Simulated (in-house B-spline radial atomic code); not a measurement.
Orbital energies and mean radii along the 15-electron series, configuration [Ne] 3s2 3p3. The effective charge is n√(-2ε), a non-relativistic measure. Computed with a B-spline radial code for spherical atoms: Dirac-Hartree-Fock, average of the configuration, finite nuclei.

```csv
ion,Z,energy of 2p1/2 (Eh),mean radius of 2p1/2 (bohr),energy of 3p3/2 (Eh),mean radius of 3p3/2 (bohr),energy of 1s1/2 (Eh),mean radius of 1s1/2 (bohr),effective charge of 2p1/2
Ac74+,89,-947.3,0.047833,-347.68,0.1489,-4200.04,0.014324,87.054
Th75+,90,-975.16,0.04698,-356.91,0.14693,-4312.7,0.014096,88.325
Pa76+,91,-1003.64,0.04614,-366.27,0.14501,-4427.83,0.013871,89.605
U77+,92,-1032.75,0.045315,-375.77,0.14313,-4544.82,0.013651,90.896
Np78+,93,-1062.52,0.044504,-385.39,0.1413,-4664.58,0.013432,92.196
Pu79+,94,?,?,?,?,?,?,?
Am80+,95,-1124.08,0.042919,-405.04,0.13775,-4910.48,0.013008,94.829
Cm81+,96,-1155.92,0.042144,-415.06,0.13603,-5037.49,0.0128,96.163
Bk82+,97,?,?,?,?,?,?,?
Cf83+,98,-1221.83,0.040628,-435.51,0.1327,-5298.7,0.012393,98.867
Es84+,99,-1255.95,0.039886,-445.93,0.1311,-5433.3,0.012194,100.24
Fm85+,100,-1290.88,0.039154,-456.49,0.12952,-5570.54,0.011998,101.62
Md86+,101,?,?,?,?,?,?,?
No87+,102,-1363.29,0.037717,-478.03,0.12646,-5853.77,0.011613,104.43
Lr88+,103,-1400.83,0.037012,-489,0.12498,-5999.63,0.011424,105.86
Rf89+,104,-1439.31,0.036315,-500.11,0.12353,-6148.75,0.011238,107.31
Db90+,105,-1478.76,0.035626,-511.36,0.12211,-6301.03,0.011053,108.77
```

(1) Fill in the row of Pu79+.

(2) Fill in the row of Bk82+.

(3) Fill in the row of Md86+.

(4) How does the screening of 2p1/2 change?

Answers

(1) energy of 2p1/2 (Eh): -1092.95; mean radius of 2p1/2 (bohr): 0.043705; energy of 3p3/2 (Eh): -395.15; mean radius of 3p3/2 (bohr): 0.1395; energy of 1s1/2 (Eh): -4786.19; mean radius of 1s1/2 (bohr): 0.013219; effective charge of 2p1/2: 93.507.

(2) energy of 2p1/2 (Eh): -1188.5; mean radius of 2p1/2 (bohr): 0.04138; energy of 3p3/2 (Eh): -425.22; mean radius of 3p3/2 (bohr): 0.13435; energy of 1s1/2 (Eh): -5166.83; mean radius of 1s1/2 (bohr): 0.012595; effective charge of 2p1/2: 97.509.

(3) energy of 2p1/2 (Eh): -1326.65; mean radius of 2p1/2 (bohr): 0.038431; energy of 3p3/2 (Eh): -467.19; mean radius of 3p3/2 (bohr): 0.12798; energy of 1s1/2 (Eh): -5710.71; mean radius of 1s1/2 (bohr): 0.011804; effective charge of 2p1/2: 103.02.

(4) Z less the effective charge goes from 1.95 at Z = 89 to -3.77 at Z = 105; as the effective charge is taken from the energy by the non-relativistic formula, relativistic binding enters this too.

Cost: 17 timed runs behind this took 0.18 to 0.72 s of wall time each (median 0.42 s), on one thread (processor not recorded).
